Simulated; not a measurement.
Reaction (substitution at a C–Ge bond): `C#[C][Ge]([CH3])([F])[F]` + `C#CC(=O)O` → `C#CC(=O)OC` + `C#[C][GeH]([F])[F]`

Gas-phase electronic energies from the program, PBE0-D4/def2-TZVP geometries. CBS: MP2 limit from def2 TZ/QZ plus the TZ coupled-cluster correction, frozen cores. For Ge outer-core shells are correlated without core-valence functions, which leaves a few kJ/mol of doubt a bond. Scalar relativity is left out up to krypton. One conformer a species, not always the lowest.

```tsv
species	CCSD(T)/CBS(def2) energy (Eh)
`C#[C][Ge]([CH3])([F])[F]`	-2392.29725
`C#CC(=O)O`	-265.63711
`C#CC(=O)OC`	-304.88279
`C#[C][GeH]([F])[F]`	-2353.01589
```

Work out ΔE.

ΔE = (-304.88279) + (-2353.01589) − (-2392.29725) − (-265.63711) = 0.03568 Eh = +93.7 kJ/mol.

Largest T1 diagnostic among the species: 0.016.

At CCSD(T), def2-SVP lies −15.5 kJ/mol from the extrapolated value and def2-TZVPP −1.7 kJ/mol. In def2-TZVPP, CCSD(T) changes the Hartree–Fock value by +11.4 kJ/mol (the triples alone add +0.0 kJ/mol) and MP2 changes it by +16.9 kJ/mol.

Wall-clock times of runs on species here: PBE0-D4/def2-TZVP vibrational analysis (4 runs), 37 s to 3.1 min each. They ran on 2 to 4 threads of various AMD EPYC, Arm Neoverse and Intel Xeon processors (where recorded). Some shared hosts; development build.
